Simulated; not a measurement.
The structure below was handed to an optimiser as a first guess. C3H3F (intended: SMILES C#CCF), force-field geometry of the drawing.

```xyz
7

C      1.1450     0.4468    -1.2005
C      0.3583     0.1165    -0.3488
C     -0.5962    -0.2846     0.6852
F     -1.7628     0.4417     0.5426
H      1.8355     0.7367    -1.9482
H     -0.1601    -0.0906     1.6867
H     -0.8196    -1.3665     0.5829
```
Charge 0, spin multiplicity 1.

Problem. Does this structure survive relaxation with PBE0-D3(BJ)/def2-TZVP, restricted, and what comes out?

Solution. After 7 energy evaluations the energy has fallen by 0.48 kcal/mol and the intended bonds are there. The end point (Cs): minimum.

Final geometry:
Distances (Å): C1–C2 1.199, C1–H5 1.065, C2–C3 1.451, C3–F4 1.380, C3–H6 1.094, C3–H7 1.094; angles (°): C2–C1–H5 179.7, C1–C2–C3 179.1, C2–C3–F4 111.4, C2–C3–H6 110.3, C2–C3–H7 110.3, F4–C3–H6 108.0, F4–C3–H7 108.0, H6–C3–H7 108.7.

Bonds are judged by distance (1.2 times the sum of covalent radii, 1.32 for bridging hydrogen, 1.5 where pieces are held stiffly; atoms across a flat four-ring of two O, N, S or halogen bridges, and doubly bridged s-block atoms, are not joined).
